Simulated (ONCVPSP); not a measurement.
## Pseudopotential generation for cerium (Ce): ONCV, PBE, scalar-relativistic.

* Element: cerium
* Generator: ONCVPSP 4.0.1
* Type: optimised norm-conserving Vanderbilt (ONCV)
* Functional: PBE
* Relativity: scalar-relativistic
* Frozen core: [Kr] 4d10 5s2
* Valence charge: 10
* Reference configuration: 4f1 5p6 5d1 6s1.5 6p0.5
* Partial waves: 6s: rc 2.80 bohr, ncon 5, nbas 8, qcut 3 1/bohr, 2 projectors, debl 2.5 Ha; 5p+6p: rc 3.15 bohr, ncon 5, nbas 9, qcut 5.1 1/bohr, 3 projectors, debl 3.2 Ha; 5d: rc 2.40 bohr, ncon 4, nbas 9, qcut 3.7 1/bohr, 1 projector; 4f: rc 1.60 bohr, ncon 4, nbas 9, qcut 12.4 1/bohr, 3 projectors, debl 2.4 Ha
* Local potential: polynomial inside 1.45 bohr (lpopt 5, dvloc0 0 Ha)
* Core correction: Teter function, fcfact 5.75, rcfact 1.35

All-electron outer shells of the reference configuration (PBE, scalar-relativistic, ld1.x):

```json
{"shell": "4d", "level (eV)": "-111.06", "outermost node (bohr)": "0.31", "outermost maximum (bohr)": "0.66"}
{"shell": "5s", "level (eV)": "-41.17", "outermost node (bohr)": "0.75", "outermost maximum (bohr)": "1.37"}
{"shell": "5p", "level (eV)": "-23.80", "outermost node (bohr)": "0.81", "outermost maximum (bohr)": "1.55"}
{"shell": "4f", "level (eV)": "-5.96", "outermost node (bohr)": "–", "outermost maximum (bohr)": "0.71"}
{"shell": "6s", "level (eV)": "-4.07", "outermost node (bohr)": "1.81", "outermost maximum (bohr)": "3.72"}
{"shell": "5d", "level (eV)": "-3.52", "outermost node (bohr)": "0.92", "outermost maximum (bohr)": "2.15"}
{"shell": "6p", "level (eV)": "-1.62", "outermost node (bohr)": "2.15", "outermost maximum (bohr)": "4.84"}
```

Question: Does this generation succeed?

Answer: No. ONCVPSP 4.0.1 stopped with "optimize: ERROR ps0norm > uunorm, code will stop": the continuity conditions at rc already need more norm inside rc than the all-electron wave has, so norm conservation cannot be met. It happened in the s channel.

Timing: the ONCVPSP run behind this lasted 0.61 s of wall time on one thread (processor not recorded).
